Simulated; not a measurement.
Isolated molecules relaxed with PBE0-D4/def2-TZVP; ΔE leaves out vibrations. CCSD(T)/CBS is the MP2 limit (def2-TZVPP, def2-QZVPP) plus CCSD(T) − MP2 in def2-TZVPP, frozen cores. DFT in def2-TZVPP. Elements past krypton have def2 core potentials. For In, Mg outer-core shells are correlated without core-valence functions, which leaves a few kJ/mol of doubt a bond. One conformer a species, not always the lowest.

Consider the formal exchange of groups at a C–Mg bond: `C[CH2][Mg][CH2]C` + `[OH][InH][OH]` → `C[CH2][In]([OH])[OH]` + `C[CH2][MgH]`.

```csv
level,ΔE (kJ/mol)
BLYP-D4,-12.3
r2SCAN-D4,-8.5
PBE,-6.7
BLYP,-6.7
PBE0,-7.1
MP2/def2-SVP,-7.5
MP2/def2-TZVPP,-13.4
SCS-MP2/def2-QZVPP,-11.1
```

Question: What does CCSD(T)/CBS give? (Best estimate.)

Answer: The calculation gave: -8.1 kJ/mol. The listed levels differ from it by -4.2, -0.4, 1.4, 1.4, 1.0, 0.6, -5.3, -3.0 kJ/mol.

Largest T1 diagnostic among the species: 0.017.

Leaving LDA and LC-ωPBE aside and taking each functional with its dispersion term where it has one, the values, not all of them listed here, spread over 8.3 kJ/mol, from B97M-V to r2SCAN0-D4. The D4 term adds −4.7 kJ/mol with B3LYP and −2.6 kJ/mol with PBE0; it sums over pairs of atoms, weighted by their polarisabilities, and B3LYP, whose exchange is more repulsive, gets the larger term.

B3LYP here is the variant with VWN-RPA as its local correlation; programs differ in this.

CCSD(T)/CBS has its own doubt, a few kJ/mol and more with outer-core shells, so smaller differences from it don't rank the levels.

Wall times of runs on species here (6 to 15 atoms): LC-wPBE/def2-TZVPP single point (4 runs), 1.7 to 5.5 s each on 2 to 4 threads, plus one NVIDIA H100 GPU for one of the runs; PBE0-D4/def2-TZVP vibrational analysis (4 runs), 59 s to 3.6 min each on 2 to 4 threads, plus one NVIDIA H100 GPU for one of the runs. They ran on AMD EPYC 7R13 or Arm Neoverse V1 (where recorded). Some hosts and some GPUs were shared, so the times are rough. The program was a development build.
